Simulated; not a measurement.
No50+, configuration [Kr] 4d10 4f6.

Calculated with a radial shooting solver on a logarithmic mesh with Libxc functionals: Dirac Kohn-Sham, PBE, spin-unpolarised, spherical densities, finite nucleus; open shells fill j = l - 1/2 first; Fermi nuclear charge, rms radius 5.9 fm (estimated from 0.836 A^(1/3) + 0.57 fm).

Energy parts (hartree):
part                       energy
total                 -35114.5551
kinetic                46308.0615
electron-nucleus      -88950.7703
Hartree                 8014.3410
exchange-correlation    -486.1874

Orbitals (lengths in bohr, moments of r in powers of bohr):
| orbital | occ. | eigenvalue (hartree) | <r> | <r^4> | small-component weight |
|---|---|---|---|---|---|
| 1s1/2 | 2 | -5578.209 | 0.01162 | 1.108e-07 | 1.63e-01 |
| 2s1/2 | 2 | -1153.312 | 0.04783 | 0.00001416 | 3.92e-02 |
| 2p1/2 | 2 | -1120.870 | 0.03803 | 7.770e-06 | 3.96e-02 |
| 2p3/2 | 4 | -882.3624 | 0.04972 | 0.00001794 | 3.18e-02 |
| 3s1/2 | 2 | -361.4924 | 0.1248 | 0.0004935 | 1.38e-02 |
| 3p1/2 | 2 | -346.3649 | 0.1163 | 0.0004076 | 1.38e-02 |
| 3p3/2 | 4 | -289.3408 | 0.1367 | 0.0007379 | 1.15e-02 |
| 3d3/2 | 4 | -265.8158 | 0.1172 | 0.0004515 | 1.14e-02 |
| 3d5/2 | 6 | -254.9997 | 0.1230 | 0.0005299 | 1.09e-02 |
| 4s1/2 | 2 | -151.8654 | 0.2603 | 0.008268 | 5.64e-03 |
| 4p1/2 | 2 | -144.8233 | 0.2557 | 0.007992 | 5.56e-03 |
| 4p3/2 | 4 | -127.4879 | 0.2892 | 0.01277 | 4.77e-03 |
| 4d3/2 | 4 | -116.5766 | 0.2782 | 0.01169 | 4.57e-03 |
| 4d5/2 | 6 | -113.3560 | 0.2871 | 0.01311 | 4.40e-03 |
| 4f5/2 | 6 | -99.77480 | 0.2611 | 0.009558 | 4.07e-03 |
| 4f7/2 | 0 | -98.78589 | 0.2651 | 0.01005 | 4.00e-03 |

The highest occupied level is 4f5/2 at -2715.0 eV. The electron density at the nucleus is 1.446e+07 e/bohr^3. For comparison, the ionisation energy in NIST's Atomic Spectra Database is 2680 eV (theoretical). In exact Kohn-Sham theory the highest level is minus the ionisation energy, but local and semilocal functionals leave it too shallow, through self-interaction and a potential that decays too fast; potentials with the right tail come closer. The density falls to 0.001 e/bohr^3 at r = 0.85 bohr.

Beside tabulated values, note that spin-unpolarised runs miss the spin-polarisation part of the exchange energy of open shells.

Time and hardware: the calculation behind this needed 0.12 s of wall time on one thread (processor not recorded).
